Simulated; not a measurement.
Problem. Coulomb parameter of the 5f shell of the berkelium ion Bk3+ in the model configuration [Rn] 5f6.5 6d1.5, as a second difference U = [E(n + 0.5) + E(n - 0.5) - 2 E(n)] / (0.5)^2 with all orbitals relaxed. "Bare": the charge of the atom changes with n. "Screened": the 6d shell takes up the change at fixed total charge, which measures U(5f,5f) + U(6d,6d) - 2 U(5f,6d). Method: Dirac Kohn-Sham, BLYP, spin-unpolarised, spherical densities, finite nucleus; open shells are shared between the two j in proportion to 2j + 1; Fermi nuclear charge, rms radius 5.82 fm (estimated from 0.836 A^(1/3) + 0.57 fm); computed with a radial shooting solver on a logarithmic mesh with Libxc functionals. Estimate both.

Solution. U(bare) = 15.416 eV, U(screened by 6d) = 3.020 eV.

Timing: 5 timed runs behind this needed 0.23 to 0.3 s of wall time each (median 0.23 s), on one thread (processor not recorded).
